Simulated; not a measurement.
# Energy profile

The step: CH₆BNO ([CH3][NH][BH][OH]) → CH₅N ([CH3][NH2]) + BHO ([BH][O]) (still joined by a long B–N bond); bonds formed: N2–H5; bonds broken: O4–H5; bonds weakened to dative contacts: B1–N2 (atoms numbered as in the saddle structure below).

```xyz
10
angstrom
B -1.0306 0.9637 0.2031
N 0.3757 0.3619 -0.1335
C 0.6347 -1.0531 0.1156
O -1.4677 1.2655 -0.9856
H -0.2710 0.7466 -1.1537
H -1.4845 1.0560 1.3060
H 1.1653 0.9400 0.1331
H 0.7516 -1.2634 1.1819
H 1.5342 -1.3797 -0.4088
H -0.2076 -1.6375 -0.2581
```

Electronic energies by CCSD(T) at an estimated basis limit (MP2 extrapolated from triple and quadruple zeta, plus CCSD(T) − MP2 in triple zeta), on PBE0-D4/def2-TZVP structures; CH₆BNO, singlet; no counterpoise correction. Basis: def2-TZVPP and def2-QZVPP; cores frozen in the correlated methods. Extrapolation: Hartree–Fock as exp(−7.88 √X), correlation as X^−2.97.

(1) Give the profile in kJ/mol, counted from the start structure. (An estimate is asked for; the value comes from the calculation.)

The T1 diagnostic stays at or below 0.020.

Answers

(1) The calculation gives:
```json
{"point": "start structure", "kJ/mol": "0.0"}
{"point": "saddle", "kJ/mol": "198.7"}
{"point": "end structure", "kJ/mol": "117.4"}
{"point": "separated: BHO (linked as [BH][O]; B1, O4, H6; singlet) + CH₅N (linked as [CH3][NH2]; N2, C3, H5, H7, H8, H9, H10; singlet)", "kJ/mol": "160.7"}
```

For scale, one of the runs: CCSD(T)/def2-TZVPP, 208 basis functions, launched by `dft run in.yaml --threads 4 --pin off --events-out ev --progress --plain --max-ram 9574MiB`. Hardware: 4 CPU threads of an Arm Neoverse V2, shared host. Wall time 43 s; peak host memory 3 GiB.
